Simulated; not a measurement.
`[CH3][Sb]([NH2])[SiH3]` + H₂ → `[CH3][SbH][NH2]` + SiH₄  (hydrogenolysis of the Sb–Si bond)

Program: an electronic-structure code. Geometries: PBE0-D4/def2-TZVP. ΔE: electronic, gas phase. CCSD(T)/CBS adds triple-zeta CCSD(T) − MP2 to the extrapolated MP2 energy (def2 sets, frozen cores). This one scheme is used for every species. DFT in def2-TZVPP. B3LYP here is the variant with VWN-RPA as its local correlation; programs differ in this. Elements past krypton have def2 core potentials. For Sb outer-core shells are correlated without core-valence functions, which leaves a few kJ/mol of doubt a bond. Each species was taken in one conformer, which may not be the lowest.

```tsv
level	ΔE (kJ/mol)
B3LYP-D4	8.0
PBE	11.7
B3LYP	-5.2
HF/def2-TZVPP	-27.5
MP2/def2-TZVPP	10.6
CCSD/def2-TZVPP	-3.9
HF/def2-QZVPP	-27.7
MP2/CBS(def2)	18.7
```

Question: What does CCSD(T)/CBS give? (Best estimate.)

Answer: the program gave: +10.6 kJ/mol. The listed levels differ from it by -2.6, 1.1, -15.8, -38.1, 0.0, -14.5, -38.3, 8.1 kJ/mol.

Largest T1 diagnostic among the species: 0.013.

From PBE to PBE0 (25 % exact exchange), in def2-TZVPP and without D4, ΔE moves by −5.6 kJ/mol. In def2-TZVPP, CCSD(T) changes the Hartree–Fock value by +29.9 kJ/mol (the triples alone add +6.4 kJ/mol) and MP2 changes it by +38.0 kJ/mol.

CCSD(T)/CBS has its own doubt, a few kJ/mol and more with outer-core shells, so smaller differences from it don't rank the levels.

Wall-clock times of runs on species here (2 to 12 atoms): PBE0-D4/def2-TZVPP single point (4 runs), 0.05 to 3.7 s each; CCSD(T)/def2-TZVPP single point (4 runs), 0.1 s to 4.8 min each. They ran on 2 to 4 threads of Arm Neoverse V1 (where recorded). Some hosts were shared, so the times are rough. The program was a development build.
